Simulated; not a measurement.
Values are calculated unless marked as measured or tabulated.
Species: the uranium ion U36+. Configuration: [Kr] 4d10 4f10 (the NIST ground configuration). Level of theory: Dirac Kohn-Sham, PBE, spin-unpolarised, spherical densities, finite nucleus; open shells are shared between the two j in proportion to 2j + 1; Fermi nuclear charge, rms radius 5.8571 fm (a radial shooting solver on a logarithmic mesh with Libxc functionals).

Radial electron density D(r) = 4 pi r^2 rho(r):

r (bohr),D(r) (e/bohr)
0.001745,45.74
0.002254,60.93
0.002911,78.95
0.003761,98.76
0.004897,118.7
0.006326,134.2
0.008171,142.0
0.01056,140.2
0.01363,131.4
0.01775,124.6
0.02293,131.7
0.02963,154.2
0.03827,175.1
0.04943,171.8
0.06437,148.7
0.08315,145.7
0.1074,166.9
0.1387,158.1
0.1792,112.3
0.2315,98.73
0.3015,109.8
0.3894,78.09
0.503,28.42
0.6498,4.797
0.8394,0.3276
1.093,0.006348

D(r) has 4 maxima, at r = 0.00885, 0.0421, 0.117, 0.294 bohr, and minima at 0.0182, 0.0749, 0.217 bohr, inside which lie 2.08, 10.95, 30.48 electrons.

Time and hardware: the run behind this took 0.13 s (wall time) on one thread (processor not recorded).
